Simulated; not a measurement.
Cost and result for the atomization energy of C2H10Si2, SMILES `[SiH3]CC[SiH3]` (14 atoms, 13 bonds).

```xyz
14

Si    1.6800    1.3032    0.8439
C    -0.0075    0.7222    0.2589
C     0.0057   -0.7246   -0.2513
Si   -1.6790   -1.3018   -0.8482
H     2.6590    1.2227   -0.2751
H     1.6314    2.7078    1.3347
H     2.1633    0.4286    1.9477
H    -0.3548    1.4037   -0.5257
H    -0.7178    0.8317    1.0860
H     0.3470   -1.4067    0.5355
H     0.7206   -0.8360   -1.0743
H    -2.1505   -0.4265   -1.9565
H    -2.6671   -1.2178    0.2625
H    -1.6303   -2.7067   -1.3379
```

The species carries charge 0 and has multiplicity 1. The structure was optimised at the PBE0-D4/def2-TZVP level. It is one conformer, not always the lowest. Program: an electronic-structure code. All runs use 4 threads of a server CPU on a shared host. Times are those of one run each, without the atoms' runs, and a repeat can differ threefold. Electronic energies, without spin–orbit coupling; frozen cores. CCSD(T)/CBS adds CCSD(T) − MP2 in def2-TZVPP to the MP2 limit, and its time is that of the two runs behind it. T1 = 0.011. B3LYP takes the VWN-RPA correlation (the form of Gaussian; ORCA's B3LYP/G).

CCSD(T)/CBS is a level of theory with its own doubt, some kJ/mol a heavy atom from the limit and from the frozen cores, so smaller differences don't rank the functionals.

```
                             level  functions  wall time  atomization (kcal/mol)  difference from CCSD(T)/CBS  per bond
   PBE-D4/def2-TZVPP (with forces)        286      3.1 s                  1126.4                         -3.5      -0.3
                PBE0-D4/def2-TZVPP        286      3.6 s                  1123.0                         -6.9      -0.5
r2SCAN-D4/def2-TZVPP (with forces)        286        6 s                  1128.1                         -1.8      -0.1
 B3LYP-D4/def2-TZVPP (with forces)        286        6 s                  1129.5                         -0.4       0.0
                 B2PLYP/def2-TZVPP        286        7 s                  1115.5                        -14.4      -1.1
                ωB97X-V/def2-TZVPP        286      8.5 s                  1134.8                          4.9       0.4
  ωB97M-V/def2-TZVPP (with forces)        286       13 s                  1131.1                          1.2       0.1
                    MP2/def2-QZVPP        554       32 s                  1116.6                        -13.3      -1.0
                CCSD(T)/def2-TZVPP        286    2.9 min                  1105.4                        -24.5      -1.9
                 CCSD(T)/CBS(def2)          –    3.4 min                  1129.9                          0.0       0.0
```

In def2-TZVPP, CCSD(T) changes the Hartree–Fock value by +236.5 kcal/mol (the triples alone add +9.7 kcal/mol) and MP2 changes it by +233.1 kcal/mol; breaking electron pairs costs correlation energy, which Hartree–Fock lacks. The D4 term adds +10.8 kcal/mol with B3LYP and +5.7 kcal/mol with PBE0; it sums over pairs of atoms, weighted by their polarisabilities, and B3LYP, whose exchange is more repulsive, gets the larger term. From PBE to PBE0 (25 % exact exchange), in def2-TZVPP and without D4, the atomization energy moves by −2.3 kcal/mol: exact exchange takes away binding that semilocal exchange gives to molecules.

Wall times of runs on species here (14 atoms): PBE-D4/def2-TZVPP single point, 2.5 s; r2SCAN-D4/def2-TZVPP single point, 4.3 s; B3LYP-D4/def2-TZVPP single point, 4.6 s; wB97M-V/def2-TZVPP single point, 9.5 s; PBE0-D4/def2-TZVP relaxation, 17 s; CCSD(T)/def2-TZVPP single point, 2 min. They ran on 4 threads of AMD EPYC 7B13. The machines were shared, so the times are rough. The program was a development build.
